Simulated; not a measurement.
Species: Es I. Configuration: [Rn] 5f9.5 6d0.5 7s2 7p1 (fractional occupations, a model configuration).

Calculated with a radial shooting solver on a logarithmic mesh with Libxc functionals: scalar-relativistic Kohn-Sham, LDA (Slater exchange, Perdew-Wang correlation), spin-unpolarised, spherical densities, point nucleus.

Energy parts (hartree):
total: -33814.2198
kinetic: 41296.7604
electron-nucleus: -87001.1020
Hartree: 12413.8632
exchange-correlation: -523.7415

Orbitals (lengths in bohr, moments of r in powers of bohr; <r^-3> diverges for s and p1/2):
| orbital | occ. | eigenvalue (hartree) | <r^-3> | <r> |
|---|---|---|---|---|
| 1s | 2 | -5118.634 | - | 0.01217 |
| 2s | 2 | -985.3281 | - | 0.05107 |
| 2p | 6 | -794.0614 | 65370 | 0.04874 |
| 3s | 2 | -254.7473 | - | 0.1321 |
| 3p | 6 | -202.6212 | 16330 | 0.1382 |
| 3d | 10 | -162.7962 | 1685 | 0.1262 |
| 4s | 2 | -67.84827 | - | 0.2839 |
| 4p | 6 | -50.89631 | 4464 | 0.3095 |
| 4d | 10 | -35.74113 | 425.9 | 0.3199 |
| 4f | 14 | -20.30564 | 98.00 | 0.3101 |
| 5s | 2 | -15.84945 | - | 0.5765 |
| 5p | 6 | -10.41179 | 1153 | 0.6540 |
| 5d | 10 | -5.23349 | 92.34 | 0.7553 |
| 5f | 9.5 | -0.51880 | 11.38 | 1.086 |
| 6s | 2 | -2.46780 | - | 1.256 |
| 6p | 6 | -1.17349 | 183.4 | 1.577 |
| 6d | 0.5 | -0.15670 | 5.795 | 2.708 |
| 7s | 2 | -0.24502 | - | 3.400 |
| 7p | 1 | -0.07668 | 12.57 | 5.139 |

The highest occupied level is 7p at -2.087 eV. Summed over all electrons, <r^2> = 108.7 bohr^2, which gives a Langevin (diamagnetic) susceptibility term of -86.1 x 10^-6 cm^3/mol.

The run behind this needed 0.29 s (wall time) on one thread (processor not recorded).
